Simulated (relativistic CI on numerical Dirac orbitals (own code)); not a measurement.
## Forbidden lines of Db XV

Calculated at this level of theory: Dirac-Coulomb-Breit CI, separate exchange-only KLI orbitals for each configuration, QED by a radiative potential, unscaled Slater integrals (own radial code, finite nucleus).

CI space (outside the closed core [Xe] 4f14 5d10): 5f5 6s2 6p6, 5f7 6s2 6p4, 5f6 6s 6p6, 5f7 6s 6p5, 5f4 6s2 6p6 7s, 5f3 6s2 6p6 7s2, 5f4 6s2 6p6 8s. Levels of other configurations are missing.

```
λ vac (Å)                      Lower                      Upper  Type   A (s⁻¹)  E lower (cm⁻¹)  E upper (cm⁻¹)
   1595.5  5f7 6s2 6p4 10P°_11/2 [1]  5f7 6s2 6p4 8H°_11/2 [29]    M1  2.21e+02             0.0         62676.2
   1840.3    5f7 6s2 6p4 8P°_9/2 [2]  5f7 6s2 6p4 8H°_11/2 [29]    M1  1.21e+02          8336.2         62676.2
   1875.0  5f7 6s2 6p4 10P°_11/2 [1]  5f7 6s2 6p4 6I°_11/2 [15]    M1  2.05e+02             0.0         53334.1
   1940.5    5f7 6s2 6p4 8P°_9/2 [2]   5f7 6s2 6p4 6F°_7/2 [22]    M1  4.02e+02          8336.2         59870.0
   1946.3  5f7 6s2 6p4 10P°_11/2 [1]  5f7 6s2 6p4 6G°_13/2 [14]    M1  1.16e+02             0.0         51379.3
   1954.1    5f7 6s2 6p4 8P°_9/2 [2]  5f7 6s2 6p4 6F°_11/2 [21]    M1  1.16e+02          8336.2         59509.9
   1999.3    5f7 6s2 6p4 8P°_9/2 [2]   5f7 6s2 6p4 8H°_7/2 [18]    M1  1.95e+02          8336.2         58353.2
   2045.0  5f7 6s2 6p4 10P°_11/2 [1]   5f7 6s2 6p4 8D°_9/2 [12]    M1  1.41e+03             0.0         48899.2
   2150.1    5f7 6s2 6p4 8P°_9/2 [2]   5f7 6s2 6p4 8H°_9/2 [17]    M1  1.82e+02          8336.2         54846.5
   2332.1    5f7 6s2 6p4 8P°_9/2 [2]   5f7 6s2 6p4 8P°_7/2 [13]    M1  1.45e+02          8336.2         51215.6
   2626.6  5f7 6s2 6p4 10P°_11/2 [1]    5f7 6s2 6p4 4F°_9/2 [8]    M1  1.99e+02             0.0         38072.6
   2697.2    5f7 6s2 6p4 8P°_9/2 [2]   5f7 6s2 6p4 8S°_7/2 [10]    M1  4.08e+02          8336.2         45411.4
   2954.3  5f7 6s2 6p4 10P°_11/2 [1]   5f7 6s2 6p4 6F°_11/2 [5]    M1  5.64e+02             0.0         33849.4
   3002.0    5f7 6s2 6p4 6P°_3/2 [4]   5f7 6s2 6p4 4D°_1/2 [26]    M1  8.19e+02         28209.7         61520.5
   3051.4    5f7 6s2 6p4 6P°_7/2 [3]   5f7 6s2 6p4 6D°_5/2 [19]    M1  4.46e+02         25853.1         58625.2
   3362.9    5f7 6s2 6p4 8P°_9/2 [2]    5f7 6s2 6p4 4F°_9/2 [8]    M1  5.85e+02          8336.2         38072.6
   3390.6    5f7 6s2 6p4 8P°_9/2 [2]    5f7 6s2 6p4 6P°_7/2 [7]    M1  1.43e+02          8336.2         37829.9
   3897.0   5f7 6s2 6p4 6F°_11/2 [5]  5f7 6s2 6p4 6F°_11/2 [21]    M1  2.79e+02         33849.4         59509.9
   4216.1    5f7 6s2 6p4 4F°_9/2 [8]   5f7 6s2 6p4 6F°_9/2 [27]    M1  4.60e+02         38072.6         61791.5
   5704.6   5f7 6s2 6p4 6F°_11/2 [5]  5f7 6s2 6p4 6G°_13/2 [14]    M1  1.18e+02         33849.4         51379.3
```

Terms are leading LS components. Brackets give the number of a level in order of energy, since labels repeat. The list gives strong lines, with weight on those to low levels, among the lowest 400 of 9763 levels, so that lines to higher ones, which can be the strongest, are missing. Levels whose partners in the same complex of configurations lie outside the list can be far off, and so can their lines. Rates are taken at the computed energies, electric ones in the length gauge.

At this charge energies of transitions that change n are usually good to better than 1 %, and those within a shell (Δn = 0) to a few per cent. Terms inside the open d or f shell come out 10 to 20 % too wide with unscaled integrals. Levels and lines within the n = 5 or 6 shells can be off by up to 10 % or somewhat more, and those that change n by about 2 %, since core polarisation is missing. The computed lowest level isn't the tabulated ground level, which NIST ASD gives as 5f5 6H°5/2.

LS names give the leading component of a level, which can be under half, so a name can repeat, a term be missing and a line seem to break the LS rules.

The run behind this took 34 s of wall time on one thread (processor not recorded).
